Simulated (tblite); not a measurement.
Species: C₇H₁₃FSi.
Atom-mapped SMILES: `[CH2:1]=[C:2]=[CH:3][Si@@H:4]([CH2:5][F:6])[CH2:7][CH2:8][CH3:9]` (hydrogens: H10, H11 on C1; H12 on C3; H13 on Si4; H14, H15 on C5; H16, H17 on C7; H18, H19 on C8; H20, H21, H22 on C9)

A start from a force field or distance geometry was refined with GFN2-xTB geometry optimisation, gas phase (tblite). Values at the start:

```csv
coordinate,start
C1=C2,1.288 Å
C1–H10,1.070 Å
C2=C3,1.320 Å
C3–Si4,1.816 Å
C3–H12,1.045 Å
Si4–C5,1.875 Å
Si4–C7,1.862 Å
C5–H14,1.110 Å
C5–H15,1.119 Å
C7–C8,1.498 Å
C7–H16,1.100 Å
C7–H17,1.133 Å
C8–C9,1.507 Å
C8–H18,1.126 Å
C8–H19,1.107 Å
C9–H20,1.118 Å
C1–C2–C3,178.0°
C2–C3–Si4,115.7°
C3–Si4–C5,111.0°
C3–Si4–C7,113.4°
Si4–C5–F6,112.5°
Si4–C7–C8,114.7°
C5–Si4–C7,105.3°
C7–C8–C9,113.6°
C2–C3–Si4–C5,21°
C3–Si4–C5–F6,-61°
C3–Si4–C7–C8,69°
Si4–C7–C8–C9,-60°
```

Task: How do these coordinates change at the GFN2-xTB level?

Result: 
```json
{"coordinate": "C3–Si4", "GFN2-xTB (Å or °)": "1.888", "change": "+0.072"}
{"coordinate": "Si4–C7", "GFN2-xTB (Å or °)": "1.910", "change": "+0.048"}
{"coordinate": "Si4–C5", "GFN2-xTB (Å or °)": "1.921", "change": "+0.046"}
{"coordinate": "C7–H17", "GFN2-xTB (Å or °)": "1.092", "change": "-0.041"}
{"coordinate": "C3–H12", "GFN2-xTB (Å or °)": "1.083", "change": "+0.038"}
{"coordinate": "C8–H18", "GFN2-xTB (Å or °)": "1.094", "change": "-0.032"}
{"coordinate": "C9–H20", "GFN2-xTB (Å or °)": "1.088", "change": "-0.030"}
{"coordinate": "C7–C8", "GFN2-xTB (Å or °)": "1.528", "change": "+0.030"}
{"coordinate": "C5–H15", "GFN2-xTB (Å or °)": "1.093", "change": "-0.026"}
{"coordinate": "C2=C3", "GFN2-xTB (Å or °)": "1.299", "change": "-0.021"}
{"coordinate": "C5–H14", "GFN2-xTB (Å or °)": "1.093", "change": "-0.017"}
{"coordinate": "C8–C9", "GFN2-xTB (Å or °)": "1.522", "change": "+0.015"}
{"coordinate": "C8–H19", "GFN2-xTB (Å or °)": "1.092", "change": "-0.015"}
{"coordinate": "C7–H16", "GFN2-xTB (Å or °)": "1.092", "change": "-0.008"}
{"coordinate": "C1–H10", "GFN2-xTB (Å or °)": "1.077", "change": "+0.007"}
{"coordinate": "C1=C2", "GFN2-xTB (Å or °)": "1.292", "change": "+0.004"}
{"coordinate": "C2–C3–Si4", "GFN2-xTB (Å or °)": "122.9", "change": "+7.2"}
{"coordinate": "C3–Si4–C5", "GFN2-xTB (Å or °)": "107.5", "change": "-3.5"}
{"coordinate": "Si4–C5–F6", "GFN2-xTB (Å or °)": "110.3", "change": "-2.2"}
{"coordinate": "C5–Si4–C7", "GFN2-xTB (Å or °)": "107.4", "change": "+2.1"}
{"coordinate": "C3–Si4–C7", "GFN2-xTB (Å or °)": "111.9", "change": "-1.5"}
{"coordinate": "C7–C8–C9", "GFN2-xTB (Å or °)": "112.5", "change": "-1.1"}
{"coordinate": "C1–C2–C3", "GFN2-xTB (Å or °)": "177.4", "change": "-0.6"}
{"coordinate": "Si4–C7–C8", "GFN2-xTB (Å or °)": "114.1", "change": "-0.6"}
{"coordinate": "C3–Si4–C7–C8", "GFN2-xTB (Å or °)": "92", "change": "+23"}
{"coordinate": "C2–C3–Si4–C5", "GFN2-xTB (Å or °)": "11", "change": "-10"}
{"coordinate": "C3–Si4–C5–F6", "GFN2-xTB (Å or °)": "-66", "change": "-5"}
{"coordinate": "Si4–C7–C8–C9", "GFN2-xTB (Å or °)": "-63", "change": "-3"}
```

The energy falls by 61.0 kJ/mol over 123 L-BFGS steps, the largest force on an atom goes from 2.66 to 0.010 eV/Å, and the atoms move by 0.378 Å rms after alignment. The bond that changes most is C3–Si4 (outer carbon of cumulated double bonds to SiH silicon), which lengthens by 0.072 Å. Bonds longer at the end by more than 0.005 Å: 7 of 21; shorter: 10. Among the dihedrals that turn most is C3–Si4–C7–H16, from -60° to -30°. Rotational constants go from 2076, 828.4, 627.3 to 1937, 767.5, 594.2 MHz.

Time: 0.92 s. Hardware: one thread of an Arm Neoverse V2 (shared host).

Its GFN2-xTB frequencies are all real (lowest 23 cm⁻¹). The numbers are those of one conformer. 3 starts were optimised and ended at 0.00, 0.11 and 0.13 kcal/mol (GFN2-xTB); the lowest of these is shown.

These are computed values.
